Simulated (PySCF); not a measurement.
**Computed properties of C2H8GaN, SMILES [N]([GaH2])(C)C**

Ga(H)2(NMe2) (C2H8GaN), SMILES C[N](C)[GaH2]. Coordinates come from a ωB97X-D3(BJ)/def2-SVP optimisation. The structure was generated by enumeration; whether it is a known compound was not checked. One conformer was computed; it need not be the lowest. All values are computed for the isolated molecule unless a solvent is named; none is compared with measurement here.

**Structure.** The optimised structure has C2v symmetry. All 30 harmonic modes at ωB97X-D3(BJ)/def2-SVP (PySCF) are real, so it is a minimum. With heavy atoms numbered as in [GaH2:1][N:4]([CH3:5])[CH3:6], the shortest bond between them is N4–C5 at 1.448 Å and the longest Ga1–N4 at 1.819 Å.

**Vibrations.** The strongest infrared lines (harmonic, unscaled, degenerate partners summed) lie at 2018 cm⁻¹ (241 km/mol, H 98 %), 747 cm⁻¹ (154 km/mol, H 98 %), 3004 cm⁻¹ (144 km/mol, H 97 %). The softest mode is at 180 cm⁻¹ and the zero-point energy is 60.6 kcal/mol.

**Electronic structure.** PBE0/def2-TZVP (PySCF) places the frontier levels at -6.36 and -0.82 eV, a gap of 5.54 eV, and gives a dipole moment of 0.80 D and a mean polarisability of 65.3 bohr³. PBE/def2-TZVP (PySCF) at the same geometry gives -5.21 and -1.57 eV, so its gap is 1.90 eV narrower. An orbital gap is neither the optical nor the fundamental gap.

**Excitations.** TDDFT-ωB97X/def2-SVPD (PySCF) has S1 at 5.23 eV (237 nm, f = 0.157, bright); the most intense of the 10 singlets computed lies at 8.50 eV (f = 0.30). T1 (TDA) is at 4.26 eV. TDDFT-PBE/def2-SVPD (PySCF) puts S1 at 4.38 eV. No vertical singlet excitation falls in the visible range (under 3.1 eV).

**NMR.** GIAO shifts at KT2/pcSseg-1 (PySCF) (non-relativistic, atoms alike by connectivity averaged): ¹³C at 49.7 ppm against TMS; ¹H from 3.5 to 5.5 ppm against TMS.
